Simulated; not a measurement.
Consider the ligand exchange at the Si–O bond: `[SiH3]OBCl` + `C[O][Hf]([NH2])([OH])[OH]` → `C[O][Hf]([NH2])([OH])[O][SiH3]` + `OBCl`.

Computed with an electronic-structure code on PBE0-D4/def2-TZVP structures; ΔE is electronic, products minus reactants. CCSD(T)/CBS adds triple-zeta CCSD(T) − MP2 to the extrapolated MP2 energy (def2 sets, frozen cores). This one scheme is used for every species. Functionals use def2-TZVPP. B3LYP here is the variant with VWN-RPA as its local correlation; programs differ in this. HSE06 is defined as in plane-wave codes. Elements past krypton have def2 core potentials. For Hf outer-core shells are correlated without core-valence functions, which leaves a few kJ/mol of doubt a bond. One conformer a species, not always the lowest.

`[SiH3]OBCl`:

Z-matrix (Å, degrees):
```
Si
O 1 1.668
H 1 1.482 2 109.7
H 1 1.479 2 105.7 3 119.2
H 1 1.482 2 109.7 3 -121.7
B 2 1.335 1 132.7 3 60.9
Cl 6 1.771 2 120.6 1 0.0
H 6 1.191 2 121.3 1 180.0
```

`C[O][Hf]([NH2])([OH])[OH]`:

```xyz
13

C     2.032    1.172    0.593
O     0.753    0.803    0.211
Hf   -0.853   -0.163   -0.240
N    -0.509   -2.178   -0.191
O    -2.200    0.208    1.100
O    -1.352    0.284   -2.058
H     2.494    1.810   -0.170
H     2.009    1.733    1.534
H     2.672    0.293    0.735
H    -0.647   -2.778    0.609
H    -0.205   -2.743   -0.971
H    -2.762    0.717    1.674
H    -1.431    0.840   -2.826
```

`C[O][Hf]([NH2])([OH])[O][SiH3]`:

```xyz
16

C     2.642   -1.217    0.686
O     1.551   -0.656    0.039
Hf    0.071    0.218   -0.810
N    -0.848   -1.143   -2.022
O     0.532    1.726   -1.920
O    -1.160    0.793    0.609
Si   -2.313    1.152    1.694
H     2.830   -2.230    0.315
H     3.545   -0.619    0.517
H     2.465   -1.274    1.765
H    -1.268   -0.931   -2.916
H    -0.957   -2.130   -1.840
H     0.961    2.506   -2.256
H    -2.869   -0.090    2.301
H    -3.429    1.899    1.051
H    -1.754    1.995    2.787
```

`OBCl`:

Z-matrix (Å, degrees):
```
B
O 1 1.340
Cl 1 1.766 2 121.0
H 1 1.189 2 119.8 3 -180.0
H 2 0.963 1 113.9 3 -0.0
```

```json
{"level": "LDA (SPW92)", "ΔE (kJ/mol)": "-31.9", "difference from CCSD(T)/CBS": "2.0"}
{"level": "PBE-D4", "ΔE (kJ/mol)": "-34.1", "difference from CCSD(T)/CBS": "-0.2"}
{"level": "BLYP-D4", "ΔE (kJ/mol)": "-32.4", "difference from CCSD(T)/CBS": "1.5"}
{"level": "r2SCAN-D4", "ΔE (kJ/mol)": "-34.9", "difference from CCSD(T)/CBS": "-1.0"}
{"level": "B97M-V", "ΔE (kJ/mol)": "-38.3", "difference from CCSD(T)/CBS": "-4.4"}
{"level": "PBE0-D4", "ΔE (kJ/mol)": "-35.2", "difference from CCSD(T)/CBS": "-1.3"}
{"level": "B3LYP-D4", "ΔE (kJ/mol)": "-33.6", "difference from CCSD(T)/CBS": "0.3"}
{"level": "r2SCANh-D4", "ΔE (kJ/mol)": "-35.1", "difference from CCSD(T)/CBS": "-1.2"}
{"level": "r2SCAN0-D4", "ΔE (kJ/mol)": "-35.4", "difference from CCSD(T)/CBS": "-1.5"}
{"level": "HSE06-D4", "ΔE (kJ/mol)": "-35.5", "difference from CCSD(T)/CBS": "-1.6"}
{"level": "BHLYP-D4", "ΔE (kJ/mol)": "-35.1", "difference from CCSD(T)/CBS": "-1.2"}
{"level": "CAM-B3LYP-D4", "ΔE (kJ/mol)": "-34.1", "difference from CCSD(T)/CBS": "-0.2"}
{"level": "ωB97X-V", "ΔE (kJ/mol)": "-33.7", "difference from CCSD(T)/CBS": "0.2"}
{"level": "ωB97M-V", "ΔE (kJ/mol)": "-33.5", "difference from CCSD(T)/CBS": "0.4"}
{"level": "B2PLYP", "ΔE (kJ/mol)": "-36.4", "difference from CCSD(T)/CBS": "-2.5"}
{"level": "PBE-QIDH", "ΔE (kJ/mol)": "-37.0", "difference from CCSD(T)/CBS": "-3.1"}
{"level": "PBE", "ΔE (kJ/mol)": "-35.0", "difference from CCSD(T)/CBS": "-1.1"}
{"level": "revPBE", "ΔE (kJ/mol)": "-36.9", "difference from CCSD(T)/CBS": "-3.0"}
{"level": "BLYP", "ΔE (kJ/mol)": "-35.3", "difference from CCSD(T)/CBS": "-1.4"}
{"level": "r2SCAN", "ΔE (kJ/mol)": "-34.7", "difference from CCSD(T)/CBS": "-0.8"}
{"level": "PBE0", "ΔE (kJ/mol)": "-35.8", "difference from CCSD(T)/CBS": "-1.9"}
{"level": "B3LYP", "ΔE (kJ/mol)": "-35.5", "difference from CCSD(T)/CBS": "-1.6"}
{"level": "r2SCANh", "ΔE (kJ/mol)": "-34.8", "difference from CCSD(T)/CBS": "-0.9"}
{"level": "r2SCAN0", "ΔE (kJ/mol)": "-35.1", "difference from CCSD(T)/CBS": "-1.2"}
{"level": "HSE06", "ΔE (kJ/mol)": "-35.9", "difference from CCSD(T)/CBS": "-2.0"}
{"level": "BHLYP", "ΔE (kJ/mol)": "-35.9", "difference from CCSD(T)/CBS": "-2.0"}
{"level": "CAM-B3LYP", "ΔE (kJ/mol)": "-34.5", "difference from CCSD(T)/CBS": "-0.6"}
{"level": "LC-ωPBE", "ΔE (kJ/mol)": "-34.5", "difference from CCSD(T)/CBS": "-0.6"}
{"level": "HF/def2-SVP", "ΔE (kJ/mol)": "-40.6", "difference from CCSD(T)/CBS": "-6.7"}
{"level": "MP2/def2-SVP", "ΔE (kJ/mol)": "-42.1", "difference from CCSD(T)/CBS": "-8.2"}
{"level": "HF/def2-TZVPP", "ΔE (kJ/mol)": "-38.2", "difference from CCSD(T)/CBS": "-4.3"}
{"level": "MP2/def2-TZVPP", "ΔE (kJ/mol)": "-37.4", "difference from CCSD(T)/CBS": "-3.5"}
{"level": "CCSD/def2-TZVPP", "ΔE (kJ/mol)": "-38.3", "difference from CCSD(T)/CBS": "-4.4"}
{"level": "CCSD(T)/def2-TZVPP", "ΔE (kJ/mol)": "-38.4", "difference from CCSD(T)/CBS": "-4.5"}
{"level": "HF/def2-QZVPP", "ΔE (kJ/mol)": "-38.2", "difference from CCSD(T)/CBS": "-4.3"}
{"level": "MP2/def2-QZVPP", "ΔE (kJ/mol)": "-34.8", "difference from CCSD(T)/CBS": "-0.9"}
{"level": "SCS-MP2/def2-QZVPP", "ΔE (kJ/mol)": "-35.5", "difference from CCSD(T)/CBS": "-1.6"}
{"level": "HF/CBS(def2)", "ΔE (kJ/mol)": "-38.2", "difference from CCSD(T)/CBS": "-4.3"}
{"level": "MP2/CBS(def2)", "ΔE (kJ/mol)": "-32.9", "difference from CCSD(T)/CBS": "1.0"}
{"level": "CCSD/CBS(def2)", "ΔE (kJ/mol)": "-33.7", "difference from CCSD(T)/CBS": "0.2"}
{"level": "CCSD(T)/CBS", "ΔE (kJ/mol)": "-33.9", "difference from CCSD(T)/CBS": "0"}
```

Largest T1 diagnostic among the species: 0.015.

At CCSD(T), def2-SVP lies −8.9 kJ/mol from the extrapolated value and def2-TZVPP −4.5 kJ/mol. Leaving LDA and LC-ωPBE aside and taking each functional with its dispersion term where it has one, the values spread over 5.9 kJ/mol, from B97M-V to BLYP-D4. LDA lies +3.1 kJ/mol from PBE without D4.

CCSD(T)/CBS has its own doubt, a few kJ/mol and more with outer-core shells, so smaller differences from it don't rank the levels.

Wall-clock times of runs on species here (5 to 16 atoms): HSE06-D4/def2-TZVPP single point, 1.1 s on 2 threads; BLYP-D4/def2-TZVPP single point (4 runs), 0.75 to 3.1 s each on 2 threads, plus one NVIDIA H100 GPU for 2 of the runs; LC-wPBE/def2-TZVPP single point (3 runs), 3 to 6 s each on 2 threads, plus one NVIDIA H100 GPU for 2 of the runs; r2SCAN-D4/def2-TZVPP single point (4 runs), 1.6 to 5.5 s each on 2 threads, plus one NVIDIA H100 GPU for 2 of the runs; wB97M-V/def2-TZVPP single point (4 runs), 2.8 to 19 s each on 2 threads, plus one NVIDIA H100 GPU for 2 of the runs; PBE0-D4/def2-TZVP vibrational analysis (4 runs), 42 s to 3.2 min each on 2 threads, plus one NVIDIA H100 GPU for 2 of the runs. The processor was AMD EPYC 7R13 (where recorded). Some hosts and some GPUs were shared with other jobs. The program was a development build.
